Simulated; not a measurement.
Results of a calculation; reference values are marked as such.
Tm, configuration [Kr] 4d10 4f13 5s2 5p5 6s2 7s1 (not the ground configuration). Level of theory: scalar-relativistic Kohn-Sham, LDA (Slater exchange, Perdew-Zunger correlation), spin-unpolarised, spherical densities, point nucleus (a radial shooting solver on a logarithmic mesh with Libxc functionals).

Local quantities along the radius. ELF = 1/(1 + alpha^2) is the electron localisation function; alpha = (tau - tau_W)/tau_unif compares the Pauli kinetic energy density with that of the uniform gas. tau is taken from the large components.

```
   r/bohr * ELF (the largest magnitude, 1, reaches the edge; | marks zero)
 0.001688 |                                                      *
 0.001997 |                                                      *
 0.002362 |                                                      *
 0.002794 |                                                      *
 0.003305 |                                                      *
  0.00391 |                                                      *
 0.004625 |                                                      *
 0.005471 |                                                      *
 0.006472 |                                                      *
 0.007656 |                                                      *
 0.009057 |                                                     *
  0.01071 |                                                    *
  0.01267 |                                                   *
  0.01499 |                                               *
  0.01774 |                                       *
  0.02098 |                             *
  0.02482 |                    *
  0.02936 |                 *
  0.03473 |                    *
  0.04108 |                            *
   0.0486 |                                    *
  0.05749 |                                        *
    0.068 |                                       *
  0.08044 |                                *
  0.09516 |                      *
   0.1126 |                  *
   0.1332 |                       *
   0.1563 |                                 *
   0.1848 |                                       *
   0.2187 |                                     *
   0.2587 |                       *
    0.306 |             *
    0.362 |                   *
   0.4282 |                                 *
   0.5065 |                                      *
   0.5992 |                                   *
   0.7088 |                           *
   0.8384 |                   *
   0.9918 |                  *
    1.173 |                       *
    1.388 |                          *
    1.642 |                      *
    1.942 |            *
    2.297 |       *
    2.718 |         *
    3.215 |                      *
    3.803 |                               *
    4.499 |          *
    5.322 |*
    6.295 |*
    7.447 |             *
    8.809 |                                                 *
    10.42 |                                                      *
    12.33 |                                                      *
    14.58 |                                                      *
    17.25 |                                                      *
    20.41 |                                                      *
```

On this mesh the ELF has minima near r = 0.029, 0.11, 0.31, 0.99, 2.3, 5.3 bohr, which separate the shells, and maxima near 0.057 (0.74), 0.18 (0.73), 0.51 (0.71), 1.4 (0.50), 3.8 (0.58).

Self-consistent cycle (total energy in hartree, residual of the potential): 1: -13554.09981, 5e+00; 2: -13557.45938, 2e+00; 3: -13557.91328, 7e-01; 4: -13557.86606, 6e-01; 5: -13557.88680, 4e-01; 6: -13557.90604, 3e-01; 7: -13557.92083, 3e-02; 8: -13557.92097, 1e-02; 9: -13557.92099, 1e-03; 10: -13557.92099, 4e-04; 11: -13557.92099, 2e-05; 12: -13557.92099, 3e-07; 13: -13557.92099, 5e-08; 14: -13557.92099, 5e-08; 15: -13557.92099, 3e-08; 16: -13557.92099, 2e-08; 17: -13557.92099, 4e-09.

Timing: the run behind this took 0.24 s of wall time on one thread (processor not recorded).
